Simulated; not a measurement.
C$_{5}$H$_{4}$O$_{3}$, SMILES `O=C(O)c1ccco1`, relaxed with RKS PBE0-D4/def2-TZVP from a PBE-D4/def2-SVP geometry. The force threshold is 0.005 eV/Å; the program also tests the step.

The species carries charge 0 and has multiplicity 1.

Start:

```xyz
12

O    -2.529    0.805    0.187
C    -1.364    1.025    0.478
O    -0.961    2.093    1.212
C    -0.251    0.159    0.069
C    -0.269   -1.006   -0.677
C     1.088   -1.435   -0.775
C     1.831   -0.500   -0.083
O     1.033    0.467    0.431
H    -1.788    2.581    1.417
H    -1.167   -1.474   -1.092
H     1.475   -2.321   -1.291
H     2.902   -0.395    0.122
```

| step | energy (eV) | largest force (eV/Å) | largest move (Å) |
| --- | --- | --- | --- |
| 1 | -11382.9396 | 1.404 | 0.000 |
| 2 | -11383.0128 | 0.337 | 0.028 |
| 3 | -11383.0193 | 0.056 | 0.011 |
| 4 | -11383.0194 | 0.026 | 0.003 |
| 5 | -11383.0195 | 0.011 | 0.004 |
| 6 | -11383.0195 | 0.011 | 0.000 |
| 7 (rejected) | -11383.0195 | 0.010 | 0.001 |
| 8 | -11383.0195 | 0.001 | 0.001 |

End:

```xyz
12

O    -2.503    0.797    0.186
C    -1.353    1.012    0.472
O    -0.956    2.068    1.197
C    -0.251    0.152    0.065
C    -0.267   -0.994   -0.669
C     1.081   -1.418   -0.766
C     1.809   -0.496   -0.083
O     1.019    0.460    0.425
H    -1.759    2.563    1.409
H    -1.148   -1.460   -1.080
H     1.464   -2.290   -1.273
H     2.864   -0.394    0.118
```

It took 51 s on 2 threads of an AMD EPYC 7R13 on a shared host and a share of an NVIDIA H100 80 GB, with 0.91 GiB of host memory at the peak.
